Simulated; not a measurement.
`[CH3][Ge][O][SiH3]` + `C#CO` → `C#CO[SiH3]` + `[CH3][Ge][OH]` at 700 K and 1 bar (ligand exchange at the Si–O bond).

Gas-phase electronic energies from the program, PBE0-D4/def2-TZVP geometries. CBS: MP2 limit from def2 TZ/QZ plus the TZ coupled-cluster correction, frozen cores. This one scheme is used for every species. For Ge outer-core shells are correlated without core-valence functions, which leaves a few kJ/mol of doubt a bond. Scalar relativity is left out up to krypton. One conformer a species, not always the lowest.

| species | CCSD(T)/CBS energy (Eh) | H − E (kJ/mol) | S (J/(mol·K)) |
| --- | --- | --- | --- |
| `[CH3][Ge][O][SiH3]` | -2482.07221 | 247.0 | 482.5 |
| `C#CO` | -152.38380 | 123.4 | 303.4 |
| `C#CO[SiH3]` | -442.69805 | 188.7 | 399.7 |
| `[CH3][Ge][OH]` | -2191.75471 | 181.5 | 381.1 |

H − E and S are ideal-gas, rigid-rotor, harmonic terms from PBE0-D4/def2-TZVP, for one conformer and one mirror image of each species. 1 Eh = 2625.50 kJ/mol, R = 8.31446 J/(mol·K).

By hand: ΔE, ΔH, ΔS and ΔG.

ΔE = (-442.69805) + (-2191.75471) − (-2482.07221) − (-152.38380) = 0.00325 Eh = 8.5 kJ/mol. Δ(H − E) = 188.7 + 181.5 − 247.0 − 123.4 = -0.2, so ΔH = 8.3 kJ/mol. ΔS = 399.7 + 381.1 − 482.5 − 303.4 = -5.1 J/(mol·K). ΔG = 8.3 − 700 × (-5.1)/1000 = 11.9 kJ/mol.

By hand: the equilibrium constant, and the temperature at which ΔG would vanish if ΔH and ΔS stayed fixed.

log₁₀ K = −ΔG/(RT ln 10) = -0.9. ΔH and −TΔS have one sign here, so there is no such temperature.

TΔS isn't small against ΔH here. A doubt of 5 kJ/mol in ΔE shifts log₁₀ K by 0.4 here. Other conformers and mirror images would add mixing entropy, several J/(mol·K) or more a flexible species. These are equilibria of isolated gas molecules and say nothing of rates. Largest T1 diagnostic: 0.014 (customary marks: 0.02 for closed shells, 0.045 for open ones).

ΔS is within the doubt of such terms, so its sign, and with it that verdict, could turn.

Wall-clock times of runs on species here (5 to 10 atoms): PBE0-D4/def2-TZVP relaxation (4 runs), 3.5 to 70 s each; PBE0-D4/def2-TZVP vibrational analysis (4 runs), 10 s to 7.9 min each. They ran on 2 to 4 threads of Arm Neoverse V2 (where recorded). Some hosts were shared with other jobs. The program was a development build.
